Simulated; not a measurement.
Trial structure: SnH(OH), start shape: bent 90.

```xyz
4

Sn     0.6731     0.0000    -0.9931
H      1.9346     0.0000     0.2685
O     -0.8481     0.0000     0.5282
H     -1.7596     0.0000     0.1964
```
Charge 0, spin multiplicity 1.

Level of theory: PBE-D3(BJ)/def2-TZVP with def2 ECPs, restricted.

After 7 energy evaluations the energy has fallen by 3.27 kcal/mol and the intended bonds are there, in a shape that is bent, 91°. The end point (Cs): minimum.

Final distances Sn1–H2 1.795 Å, Sn1–O3 2.016 Å; angles at Sn1 91°.

Another start of this set ends 0.55 kcal/mol lower at this level (bent, 94°; that end against this one: another conformation, H–O–Sn–H torsions 0° against 180°; Cs). Bonds are judged by distance (1.2 times the sum of covalent radii, 1.32 for bridging hydrogen, 1.5 where pieces are held stiffly; atoms across a flat four-ring of two O, N, S or halogen bridges, and doubly bridged s-block atoms, are not joined).
